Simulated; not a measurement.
Nudged elastic band run: CuSi16, charge +1

Input file:

```yaml
crystal:
  lattice:
    - [0.0, 5.43, 5.43]
    - [5.43, 0.0, 5.43]
    - [5.43, 5.43, 0.0]
  atoms:
    - { symbol: Si, position: [-0.00666213, -0.00415656, 0.01497525] }
    - { symbol: Si, position: [0.12160824, 0.12797221, 0.12702662] }
    - { symbol: Si, position: [0.00768109, 0.00091238, 0.49906351] }
    - { symbol: Si, position: [0.11379408, 0.12118587, 0.64383417] }
    - { symbol: Si, position: [0.01245533, 0.50036399, -0.01318331] }
    - { symbol: Si, position: [0.12160824, 0.62339293, 0.12702662] }
    - { symbol: Si, position: [0.00768109, 0.49234301, 0.49906351] }
    - { symbol: Si, position: [0.15290045, 0.61738619, 0.61232718] }
    - { symbol: Si, position: [0.49597078, 0.01316732, -0.00749917] }
    - { symbol: Si, position: [0.61925233, 0.12584044, 0.12906678] }
    - { symbol: Si, position: [0.48809022, 0.00511596, 0.50167786] }
    - { symbol: Si, position: [0.61742343, 0.14123302, 0.61855965] }
    - { symbol: Si, position: [0.49597078, 0.49836106, -0.00749917] }
    - { symbol: Si, position: [0.63493753, 0.6394939, 0.08607467] }
    - { symbol: Si, position: [0.52443964, 0.50892595, 0.45770845] }
    - { symbol: Si, position: [0.61742343, 0.6227839, 0.61855965] }
    - { symbol: Cu, position: [0.78599197, 0.77594115, 0.66212573] }
total_charge: 1
basis:
  ecutwfc: 420.0
kpoints:
  mp_grid: { grid: [2, 2, 2] }
hamiltonian:
  xc: pbe
  pseudopotentials: { kind: paw, paw: { folder: soft_1 } }
scf:
  occupations: { method: gaussian, width: 0.05 }
  lower_state_search: "off"
neb:
  images: 5
  f_tol: 0.05
  initial_path: idpp
  max_iterations: 43
  final_atoms:
    - { symbol: Si, position: [0.00604004, 0.00349854, -0.01610002] }
    - { symbol: Si, position: [0.12741608, 0.12750895, 0.11242504] }
    - { symbol: Si, position: [-0.01204555, -0.0134402, 0.48612897] }
    - { symbol: Si, position: [0.09991123, 0.11635429, 0.61610485] }
    - { symbol: Si, position: [0.00419327, 0.5001046, -0.00032164] }
    - { symbol: Si, position: [0.13531274, 0.62077883, 0.12047663] }
    - { symbol: Si, position: [0.00606715, 0.48421735, 0.50311574] }
    - { symbol: Si, position: [0.12737451, 0.61280255, 0.6271303] }
    - { symbol: Si, position: [0.50164794, 0.0027589, -0.00209359] }
    - { symbol: Si, position: [0.61608485, 0.13391281, 0.12434753] }
    - { symbol: Si, position: [0.47129187, 0.00850573, 0.50805884] }
    - { symbol: Si, position: [0.61082159, 0.12587035, 0.62550285] }
    - { symbol: Si, position: [0.50942781, 0.50515191, 0.00467441] }
    - { symbol: Si, position: [0.63020825, 0.63023572, 0.12991327] }
    - { symbol: Si, position: [0.50160396, 0.49831982, 0.50239997] }
    - { symbol: Si, position: [0.61613211, 0.62472986, 0.63349788] }
    - { symbol: Cu, position: [0.837724, 0.8493168, 0.34887741] }
  order_check: true
```

Launched with:

```bash
$ dft run input.yaml --threads 1 --pin off --max-ram 3072MiB --backend cpu --events-out ev --progress --plain --runs-dir out
```

Output, in part (warnings, iteration lines):

```
NEB end point (image 0): max|allowed force component| = 1.791e-2 eV/Å (the criterion of neb.relax_end_points is 1.000e-2)
NEB end point (image 6): max|allowed force component| = 6.721e-3 eV/Å (the criterion of neb.relax_end_points is 1.000e-2)
NEB iter   1: max|band force component| = 7.889e-1 eV/Å  barrier→ = 0.2445 eV  barrier← = 0.2447 eV  Δτ_max = 0.1032 Å  (65 SCF iters)
NEB iter   2: max|band force component| = 4.742e-1 eV/Å  barrier→ = 0.0941 eV  barrier← = 0.0943 eV  CI = image 2  Δτ_max = 0.0984 Å  (37 SCF iters)
NEB iter   3: max|band force component| = 1.266e-1 eV/Å  barrier→ = 0.0534 eV  barrier← = 0.0535 eV  CI = image 2  Δτ_max = 0.0416 Å  (36 SCF iters)
NEB iter   4: max|band force component| = 5.790e-2 eV/Å  barrier→ = 0.0482 eV  barrier← = 0.0484 eV  CI = image 2  Δτ_max = 0.0744 Å  (32 SCF iters)
NEB iter   5: max|band force component| = 5.491e-2 eV/Å  barrier→ = 0.0469 eV  barrier← = 0.0471 eV  CI = image 2  Δτ_max = 0.1314 Å  (31 SCF iters)
NEB iter   6: max|band force component| = 1.292e-1 eV/Å  barrier→ = 0.0468 eV  barrier← = 0.0469 eV  CI = image 2  Δτ_max = 0.0656 Å  (33 SCF iters)
NEB iter   7: max|band force component| = 3.800e-2 eV/Å  barrier→ = 0.0467 eV  barrier← = 0.0469 eV  CI = image 2  CI's point: of a kind that is not told: the force calls were inconclusive, a negative curvature could not be distinguished from the path's own, the only one lies far off the path, or fixed occupations may fill a level only in part  Δτ_max = 0.0000 Å  (296 SCF iters)
```

The forces met the threshold. By the program's own check the climbing image is of a kind that is not told: the force calls were inconclusive, a negative curvature could not be distinguished from the path's own, the only one lies far off the path, or fixed occupations may fill a level only in part (lowest curvatures found: -0.56 and 0.83 eV/Å²). Limits of this set-up: a small cell, in which the defect meets its images, charged cell in a uniform background, uncorrected.

Final band (atoms are numbered from 1 in the order of the input):

| image | path coordinate (Å) | energy (eV) | Si8–Cu17 (Å) | Si12–Cu17 (Å) | Si14–Cu17 (Å) |
| --- | --- | --- | --- | --- | --- |
| 0 | 0.00 | 0.000 | 2.35 | 2.35 | 2.66 |
| 1 | 0.35 | 0.021 | 2.35 | 2.34 | 2.95 |
| 2 | 0.69 | 0.047 | 2.37 | 2.37 | 3.30 |
| 3 | 1.17 | 0.007 | 2.47 | 2.44 | 3.83 |
| 4 | 1.65 | 0.006 | 2.69 | 2.51 | 4.31 |
| 5 | 2.13 | 0.006 | 3.01 | 2.65 | 4.45 |
| 6 | 2.61 | 0.000 | 3.11 | 3.03 | 4.05 |

The run took 9.5 min on 1 thread of Arm Neoverse V1, with other jobs on the host, peak memory 0.95 GiB.
